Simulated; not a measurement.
`FCN[SiH2][SiH3]` + `[SiH3][GeH2][GeH2][GeH3]` → `[SiH3][SiH2][GeH2][GeH2][GeH2][SiH3]` + `NCF`  (formal exchange of groups at the Si–N bond)

Gas-phase electronic energies from the program, PBE0-D4/def2-TZVP geometries. CCSD(T)/CBS adds triple-zeta CCSD(T) − MP2 to the extrapolated MP2 energy (def2 sets, frozen cores). Functionals use def2-TZVPP. B3LYP here is the variant with VWN-RPA as its local correlation; programs differ in this. For Ge outer-core shells are correlated without core-valence functions, which leaves a few kJ/mol of doubt a bond. Scalar relativity is left out up to krypton. Each species was taken in one conformer, which may not be the lowest.

```csv
level,ΔE (kJ/mol)
B3LYP,14.9
MP2/def2-QZVPP,1.2
```

Problem. What does CCSD(T)/CBS give? (An estimate is asked.)

Solution. The program gave: -0.9 kJ/mol. The listed levels differ from it by 15.8, 2.1 kJ/mol.

Largest T1 diagnostic among the species: 0.012.

The D4 term adds −13.8 kJ/mol with B3LYP and −8.6 kJ/mol with PBE0; it sums over pairs of atoms, weighted by their polarisabilities, and B3LYP, whose exchange is more repulsive, gets the larger term. In def2-TZVPP, CCSD(T) changes the Hartree–Fock value by −27.8 kJ/mol (the triples alone add −4.0 kJ/mol) and MP2 changes it by −27.5 kJ/mol.

CCSD(T)/CBS has its own doubt, a few kJ/mol and more with outer-core shells, so smaller differences from it don't rank the levels.

Wall times of runs on species here (7 to 20 atoms): PBE0-D4/def2-TZVPP single point (4 runs), 1.1 to 8 s each on 2 to 6 threads, plus one NVIDIA H100 GPU for 2 of the runs; PBE0-D4/def2-TZVP vibrational analysis (2 runs), 32 s to 2.6 min each on 2 to 3 threads, plus one NVIDIA H100 GPU for one of the runs. They ran on Arm Neoverse V1 or Arm Neoverse V2 (where recorded). Some hosts and some GPUs were shared, so the times are rough. The program was a development build.
